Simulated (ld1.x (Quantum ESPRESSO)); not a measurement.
# Scattering properties, PAW potential for Cr (Z = 24)

chromium (Cr), PAW, made with ld1.x (Quantum ESPRESSO) 7.5 (PBE, non-relativistic). Core [Ar], reference 3d4.5 4s0 4p0 (charge +1.5). Waves: 4s (bound, empty): rcut 1.55, rcutus 1.95 bohr; 4s channel at 2 Ry: rcut 1.55, rcutus 1.95 bohr; 4p (bound, empty): rcut 2.30, rcutus 3.15 bohr; 4p channel at 0.45 Ry: rcut 2.30, rcutus 3.15 bohr; 3d (bound): rcut 1.45, rcutus 1.75 bohr; 3d channel at 0.25 Ry: rcut 1.45, rcutus 1.75 bohr. Local part: all-electron potential smoothed inside 2.50 bohr (lloc = -1). Core correction: a·sin(br)/r model core, default radius (ld1.x builds one for every PAW set, though the input has nlcc=.false.). Augmentation charge: GAUSS, radius 1.15 bohr.

The phase is arctan(r·u′/u) with u = r·R(r), unwrapped; energies in Ry, scanned from -3 to 5 Ry. A pole is an energy at which the radial function vanishes at the test radius. The pseudo phase is shifted by a multiple of π to meet the all-electron one at the reference energy, and phase errors are pseudo minus all-electron; the curves can meet again beyond the range given. Levels narrower than the energy grid can be missing from the lists of poles.

| channel | radius (bohr) | reference energy (Ry) | poles, all-electron | poles, pseudo | unbroken range about the reference energy with phases within 0.05 rad | phase error 1 Ry above the reference energy (rad) |
| --- | --- | --- | --- | --- | --- | --- |
| s | 3.42 | -1.02 | -0.35, 4.15 | -0.35, 4.14 | the whole range | -0.000 |
| p | 3.42 | -0.69 | 0.30, 4.86 | 0.30, 3.82 | below 1.9 | -0.000 |
| d | 3.42 | -1.18 | -1.13, 1.53 | -1.13, 1.53 | below 3.2 | +0.000 |

Note: ghost state, extra bound levels that the all-electron valence spectrum of the same l lacks: s at -122.0 eV. A true bound ghost makes a file unfit for plane-wave use.

Phases in the p channel:

```tsv
E (Ry)	all-electron	pseudo
-3.00	1.364	1.363
-2.76	1.350	1.349
-2.52	1.332	1.332
-2.28	1.310	1.310
-2.04	1.282	1.281
-1.80	1.241	1.240
-1.56	1.179	1.179
-1.32	1.074	1.073
-1.08	0.851	0.851
-0.84	0.242	0.242
-0.60	-0.779	-0.779
-0.36	-1.240	-1.240
-0.12	-1.422	-1.422
0.12	-1.519	-1.519
0.36	-1.584	-1.584
0.60	-1.635	-1.635
0.84	-1.681	-1.681
1.08	-1.730	-1.731
1.32	-1.789	-1.792
1.56	-1.872	-1.880
1.80	-2.010	-2.036
2.04	-2.302	-2.412
2.28	-3.032	-3.384
2.52	-3.896	-4.135
2.76	-4.266	-4.401
3.00	-4.426	-4.525
3.24	-4.514	-4.598
3.48	-4.569	-4.651
3.72	-4.609	-4.694
3.96	-4.638	-4.736
4.20	-4.662	-4.784
4.44	-4.682	-4.849
4.68	-4.700	-4.971
4.92	-4.717	-5.356
```

Cost: the run behind this needed 0.74 s of wall time on one thread (processor not recorded).
